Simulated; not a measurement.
Abridged output of a molecular run:

```
Functional definition: HF
1932 factors; integrals over basis functions are off by at most 1.6e-3 eV
mean field evaluation 1: about -74464.0431 eV, gradient 3.5e1 eV
mean field evaluation 2: about -74464.1829 eV, gradient 3.5e1 eV
mean field evaluation 4: about -74468.1330 eV, gradient 5.5e0 eV
mean field evaluation 8: about -74468.2213 eV, gradient 9.4e-2 eV
mean field evaluation 16: about -74468.0778 eV, gradient 1.2e0 eV
mean field -74468.22131372 eV, -2736.6566569058 hartree, gradient 2.8e-6 eV, S^2 0.000000; 0 other end points of the search recorded, 0 dependent functions left out
19 core orbitals not correlated: weight in the atoms' cores, before any rotation towards them, 1.000 or more for the frozen orbitals, at most 0.000 for the correlated occupied ones
reference -74468.22131372 eV, -2736.6566569058 hartree; 27, 27 occupied and 144, 144 virtual orbitals, 1932 factors
second order -29.73732193 eV of doubles, -0.00000000 eV of singles
cycle   1  -31.06308958 eV  change    -1.3e0 eV  update   1.2e-1
cycle   2  -31.97698673 eV  change   -9.1e-1 eV  update   3.7e-2
cycle   3  -32.12571078 eV  change   -1.5e-1 eV  update   1.7e-2
cycle   4  -32.12034706 eV  change    5.4e-3 eV  update   4.6e-3
cycle   5  -32.12117967 eV  change   -8.3e-4 eV  update   2.4e-3
cycle   6  -32.12105024 eV  change    1.3e-4 eV  update   8.4e-4
cycle   7  -32.12053673 eV  change    5.1e-4 eV  update   3.9e-4
cycle   8  -32.12056185 eV  change   -2.5e-5 eV  update   1.4e-4
cycle   9  -32.12058964 eV  change   -2.8e-5 eV  update   5.2e-5
perturbative correction -0.99206885 eV, -0.0364578579 hartree
Total energy: -74501.33397221 eV, -2737.8735246607 hartree
```

Its atoms:

Cartesian coordinates in Å:
```
C -1.6882 2.3027 -0.9271
C -0.7254 1.6700 0.0625
As 0.4947 0.4049 -0.8376
Si -1.1347 -1.2891 -1.2693
N 1.3657 -0.2722 0.6632
C 2.6112 -0.9370 0.3490
C 0.6069 -0.9947 1.6542
H -1.1581 2.7835 -1.7533
H -2.3032 3.0643 -0.4414
H -2.3684 1.5637 -1.3596
H -1.2669 1.1679 0.8663
H -0.0752 2.4207 0.5181
H -2.1758 -1.3875 -0.2060
H -0.4592 -2.6095 -1.3985
H -1.8176 -0.9909 -2.5580
H 3.2257 -1.0078 1.2538
H 2.4773 -1.9607 -0.0388
H 3.1683 -0.3628 -0.3937
H 0.3287 -2.0127 1.3318
H -0.3066 -0.4586 1.9140
H 1.2009 -1.0941 2.5703
```

(1) Which basis set was used?
A. def2-TZVPP
B. cc-pV(Q+d)Z
C. def2-QZVPP
D. def2-SVP

(2) Write the keys of the input that set method, charge and spin (a neutral closed shell needs none for the last two).

## Answers

(1) D. It gives 190 functions.

(2) 
```yaml
correlation: {method: ccsd_t}
```

Wall-clock times of runs on this molecule (21 atoms): CCSD(T)/def2-SVP single point, 2.4 s; CCSD(T)/def2-TZVPP single point, 28 s. They ran on one NVIDIA H100 GPU, with 4 threads of AMD EPYC 7R13. The hosts and some GPUs were shared, and the program was a development build.
